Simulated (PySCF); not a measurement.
Run record: geometry optimisation, Hg(CN)2, `N#[C][Hg][C]#N`.

Method: PBE0-D3(BJ)/def2-SVP geometry optimisation, gas phase, def2 core potentials past Kr (PySCF 2.14.0). Start geometry: GFN2-xTB. The input is one job of a driver script: a line of settings, then coordinates in Å.

Input:
```
{"job": {"xc": "PBE0", "basis": "def2-SVP", "d3": "d3bj", "grid": 1, "maxiter": 40, "kind": "geom"}, "charge": 0, "multiplicity": 1}
Hg     0.006320     0.004400     0.000190
C      0.006020     0.012220     2.186900
N     -0.006960     0.016110     3.330830
C     -0.000640    -0.010650    -2.186920
N     -0.004740    -0.022090    -3.331000
```

Output:
```
step   0  E = -338.76784785  max force = 0.084984
step   1  E = -338.78292675  max force = 0.021170
step   2  E = -338.78429305  max force = 0.011320
step   3  E = -338.78495667  max force = 0.001525
step   4  E = -338.78496720  max force = 0.000161
optimisation converged
```

Energies in Eh; «max force» is the largest Cartesian gradient component in Eh/bohr.

Question: Give the first gradient maximum in eV/Å.

Answer: With 1 Eh/bohr = 51.422 eV/Å, 4.370 eV/Å.

Question: How much energy does the optimisation release, in kcal/mol?

Answer: E(step 0) − E(last step) = 0.017119 Eh, which is 10.7 kcal/mol.

In short: final energy -338.78497 Eh after 4 steps; dipole 0.02 D.

Question: Give the final coordinates.

Answer: 0.146 Å rms from the input after alignment:
```
atom  x, y, z in Å
Hg1    0.0029    0.0012    0.0000
C2     0.0035    0.0117    2.0157
N3    -0.0034    0.0174    3.1757
C4    -0.0003   -0.0106   -2.0157
N5    -0.0026   -0.0196   -3.1757
```

On an x86-64 server with one thread, no GPU, shared host, this took 20 s wall.
Labels such as C1 count atoms from 1, the log's own numbers from 0.
